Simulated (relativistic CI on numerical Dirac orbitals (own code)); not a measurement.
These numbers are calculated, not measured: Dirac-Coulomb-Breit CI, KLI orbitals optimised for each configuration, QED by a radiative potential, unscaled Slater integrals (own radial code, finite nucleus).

The strongest absorption lines from the ground level of an ion, among the configurations computed and to levels below about 1610 eV (vacuum wavelength in nm, gf): 1.2866 (0.00017), 1.8935 (0.001), 3.3037 (2.3), 11.533 (0.25).

Q: Which ion is it?
A. Bh XLVI
B. Mc LIV
C. Rg LII
D. Rg L

A: D. Rg L has 62 electrons and the ground level 4f14.5s2 1S_0; the strongest line goes to 4f14.5s.5p 1P°_1. The pattern of lines fixes the number of electrons, and along that sequence the line energies rise steadily with the charge (about as its square where n changes within one kind of shell, about linearly where n is kept but much faster in heavy ions where fine structure, which grows about as Z⁴, sets the gap, and irregularly where shells cross), which fixes Z. Configurations outside the model, such as inner-shell arrays, can give stronger lines. At this charge energies of transitions that change n are usually good to better than 1 %, and those within a shell (Δn = 0) to a few per cent.

LS names give the leading component of a level, which can be under half, so a name can repeat, a term be missing and a line seem to break the LS rules.

The calculation behind this took 3 s of wall time on one thread of Intel Xeon Platinum 8259CL (Skylake/Cascade Lake). The host was shared with other jobs, which can slow a run.
